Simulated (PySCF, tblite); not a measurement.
Isomers of C5H4N3 (doublet state), one GFN2-xTB conformer each. Single-point energies are computed at B3LYP/pcH-1 (PySCF, gas phase, no added dispersion term), electronic only. GFN2-xTB treats the open shell by occupation alone, and not every SCF solution was tested for stability.

Task: Rank them by B3LYP/pcH-1 energy, lowest first (kcal/mol).
A. `[N:1]#[C:2]/[CH:3]=[C:4](\[C:5]#[N:6])[CH:7][NH2:8]` (doublet state) with C3–C4–C7–N8 0°, C4–C7–N8–H 3° and 177°
B. `[CH2:1][n:2]1[cH:3][cH:4][n:5][c:6]1[C:7]#[N:8]` (doublet state) with H–C1–N2–C3 180° and 0°

Result: A (0.0), B (8.5).

As drawn, the lower has an N–H bond, which the higher lacks. GFN2-xTB itself gives, in the same order: 30.6, 0.0. GFN2-xTB puts [CH2]n1ccnc1C#N lowest instead.

Task: What happens when harmonic zero-point energies from GFN2-xTB frequencies are added?

Result: 
```
            SMILES  ZPE (kcal/mol)  electronic (kcal/mol)  with ZPE (kcal/mol)
N#C/C=C(\C#N)[CH]N            49.5                    0.0                  0.0
   [CH2]n1ccnc1C#N            51.1                    8.5                 10.1
```

The zero-point energies span 1.6 kcal/mol. The order is unchanged.

Wall-clock times with 12 atoms in the input: PySCF (2 runs), 43 to 70 s each. They ran on one thread of Arm Neoverse N1 or Arm Neoverse V2. The times give a sense of scale. The hosts were shared with other jobs, which can slow a run.
